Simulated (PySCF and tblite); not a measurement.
Values are calculated unless marked as measured or tabulated.
System: C₅H₇FSi, numbered as in [F:1][C:2]1=[CH:3][C@H:4]([SiH3:5])[CH:6]=[CH:7]1.

Geometries: PBE0-D3(BJ)/def2-SVP; energies: PBE0/pcSseg-1 + D3(BJ), IEF-PCM dimethylsulfoxide; zero-point and thermal terms from GFN2-xTB harmonic modes (soft modes blended into free rotors). Rates follow Eyring's equation with the number of equivalent paths and no tunnelling. (PySCF 2.14 with density fitting, tblite 0.8.)

Tunnelling of the moving H, left out here, will speed the real process.

Q: Estimate the barrier and the room-temperature rate of the shift of H on C4 from C4 to C6.

A: The electronic barrier is 26.7 kcal/mol and ΔG‡(298 K) 23.9 kcal/mol, over a C1 saddle with an imaginary mode of 1115i cm⁻¹ (GFN2-xTB). With 1 equivalent path, k is 1.9×10⁻⁵ s⁻¹, a mean lifetime of the start of 15 h against this motion. The end lies 1.2 kcal/mol above the start in free energy.
